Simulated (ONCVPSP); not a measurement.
Building the ONCV potential for Li (Z = 3) (LDA (Perdew-Wang 92), scalar-relativistic).

```json
{"Element": "lithium (Li)", "Generator": "ONCVPSP 4.0.1", "Type": "optimised norm-conserving Vanderbilt (ONCV)", "Functional": "LDA (Perdew-Wang 92)", "Relativity": "scalar-relativistic", "Frozen core": "[He]", "Valence charge": "1", "Reference configuration": "2s0.5 2p0.5", "Partial waves": "2s: rc 3.50 bohr, ncon 4, nbas 8, qcut 1.6 1/bohr, 2 projectors, debl 2.4 Ha; 2p: rc 4.00 bohr, ncon 4, nbas 8, qcut 2.1 1/bohr, 1 projector", "Local potential": "polynomial inside 3.40 bohr (lpopt 3, dvloc0 4 Ha)", "Core correction": "Teter function, fcfact 5.75, rcfact 1.5"}
```

All-electron outer shells of the reference configuration (LDA (PZ), scalar-relativistic, ld1.x):

| shell | level (eV) | outermost node (bohr) | outermost maximum (bohr) |
| --- | --- | --- | --- |
| 1s | -51.85 | – | 0.36 |
| 2s | -3.13 | 0.84 | 3.08 |
| 2p | -1.38 | – | 3.86 |

What the tests gave:

- Cutoffs needed: 1.5 Ha and 7.0 Ha (the cutoffs (Ha) at which the residual kinetic energy of the hardest occupied pseudo-wave falls to 1 and 0.1 mHa per electron) The cutoffs count occupied waves only; projector 2 of the s channel, the hardest unoccupied one, needs 22 Ha at the loose tolerance.
- Ghost test: ghosts flagged at negative energy: s at -18.3 eV; GHOST(+) flagged for s at 74.3 eV; a true bound ghost makes a file unfit for plane-wave use
- Largest excitation error: -5.1 meV (all-electron minus pseudo) for 2s1 2p0, out of 3 test configurations
- rms error of d²Exc/dni dnj: 3.22 mHa without and 1.70 mHa with the model core

Generation and tests took about 2.6 s on one core of a shared server CPU.
